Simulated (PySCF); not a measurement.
C$_{6}$H$_{5}$CuO, singlet, at a GFN2-xTB geometry (such geometries of metal compounds can be far from the true shape).

The PySCF input:
```python
from pyscf import gto, scf

mol = gto.Mole()
mol.atom = '''
    Cu    0.18570993    0.08131519    0.31045826
    C    -1.69158748   -0.52365510   -0.52738324
    C    -0.70150524   -1.47033567   -0.87167620
    C     0.28648960   -0.81046375   -1.63550854
    C    -0.09297826    0.54404009   -1.76328993
    C    -1.31549713    0.72129759   -1.07843083
    H    -2.61114127   -0.73229888   -0.00827553
    H    -0.73605161   -2.52519129   -0.66032254
    H     1.13508477   -1.27547793   -2.10692370
    H     0.41642099    1.28977982   -2.34892538
    H    -1.89887404    1.62548294   -1.05188948
    O     1.63071372    0.71402643    2.72612537
    C     1.05895574    0.46367574    1.77029609
'''
mol.basis = '6-31g'
mol.verbose = 4
mol.build()

mf = scf.RHF(mol)
mf = mf.density_fit(auxbasis='def2-universal-jkfit')
mf.kernel()
```

### Question
Estimate the Mulliken (on the basis functions themselves) charges in atom order that PySCF with DF-HF/6-31G returns for this input.

### Answer
Cu1 0.35, C2 -0.29, C3 -0.29, C4 -0.29, C5 -0.29, C6 -0.29, H7 0.21, H8 0.21, H9 0.21, H10 0.21, H11 0.21, O12 -0.40, C13 0.46

### Question
What nuclear repulsion energy does DF-HF/6-31G give?

### Answer
567.7271 Eh

### Question
Estimate the total energy that DF-HF/6-31G returns for this input.

### Answer
-1943.4647 Eh

### Question
Estimate the HOMO-LUMO gap that DF-HF/6-31G returns for this input.

### Answer
10.18 eV
